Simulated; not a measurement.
All-electron atom: Cm+ in [Hg] 5f7 6p4 7s2 7p2 (not the ground configuration). All-electron calculation, scalar-relativistic Kohn-Sham, Wu-Cohen GGA, spin-polarised, spherical densities, point nucleus; open shells are filled with parallel spins first (spin-orbit coupling, left out, can overturn this in heavy ions). Program: a radial shooting solver on a logarithmic mesh with Libxc functionals.

Local quantities along the radius. ELF = 1/(1 + alpha^2) is the electron localisation function; alpha = (tau - tau_W)/tau_unif compares the Pauli kinetic energy density with that of the uniform gas (summed over spins); s = |grad rho|/(2 (3 pi^2)^(1/3) rho^(4/3)) is the reduced gradient; -r V(r) is the screened charge that the Kohn-Sham potential of spin up presents (atomic units). tau is taken from the large components.

| r (bohr) | ELF | alpha | s | -r V(r) |
|---|---|---|---|---|
| 0.0007229 | 1.000 | 0.01715 | 1.132 | 95.54 |
| 0.0009955 | 1.000 | 0.01995 | 0.9568 | 95.35 |
| 0.001371 | 0.999 | 0.02410 | 0.8304 | 95.08 |
| 0.001903 | 0.999 | 0.03083 | 0.7419 | 94.70 |
| 0.002621 | 0.998 | 0.04194 | 0.6897 | 94.19 |
| 0.003609 | 0.996 | 0.06226 | 0.6680 | 93.51 |
| 0.00497 | 0.989 | 0.1034 | 0.6752 | 92.59 |
| 0.006845 | 0.963 | 0.1968 | 0.7087 | 91.39 |
| 0.009426 | 0.845 | 0.4275 | 0.7503 | 89.82 |
| 0.01309 | 0.523 | 0.9556 | 0.7208 | 87.72 |
| 0.01802 | 0.335 | 1.410 | 0.5034 | 85.09 |
| 0.02482 | 0.495 | 1.010 | 0.2949 | 81.80 |
| 0.03417 | 0.727 | 0.6133 | 0.3226 | 77.72 |
| 0.04706 | 0.674 | 0.6950 | 0.4500 | 72.74 |
| 0.06481 | 0.374 | 1.295 | 0.4080 | 66.80 |
| 0.08997 | 0.513 | 0.9738 | 0.2002 | 59.80 |
| 0.1239 | 0.699 | 0.6561 | 0.3411 | 52.19 |
| 0.1706 | 0.366 | 1.315 | 0.4176 | 43.99 |
| 0.235 | 0.520 | 0.9601 | 0.1545 | 35.66 |
| 0.3236 | 0.701 | 0.6532 | 0.3765 | 27.69 |
| 0.4456 | 0.336 | 1.405 | 0.5251 | 20.74 |
| 0.6137 | 0.549 | 0.9059 | 0.2803 | 15.02 |
| 0.8519 | 0.576 | 0.8578 | 0.4724 | 10.24 |
| 1.173 | 0.475 | 1.051 | 0.5585 | 6.951 |
| 1.616 | 0.478 | 1.046 | 0.8037 | 4.823 |
| 2.225 | 0.148 | 2.402 | 0.9909 | 3.347 |
| 3.064 | 0.433 | 1.145 | 0.6046 | 2.570 |
| 4.22 | 0.777 | 0.5351 | 1.183 | 2.126 |
| 5.858 | 0.433 | 1.145 | 3.020 | 1.544 |
| 8.067 | 0.035 | 5.222 | 9.345 | 1.413 |
| 11.11 | 0.000 | 62.16 | 47.22 | 1.133 |

On this mesh the ELF has minima near r = 0.018, 0.076, 0.20, 0.45, 1.2, 2.2 bohr, which separate the shells, and maxima near 0.040 (0.74), 0.12 (0.70), 0.32 (0.70), 0.73 (0.64), 1.4 (0.51), 4.2 (0.78).

Run time: the calculation behind this needed 0.49 s of wall time on one thread (processor not recorded).
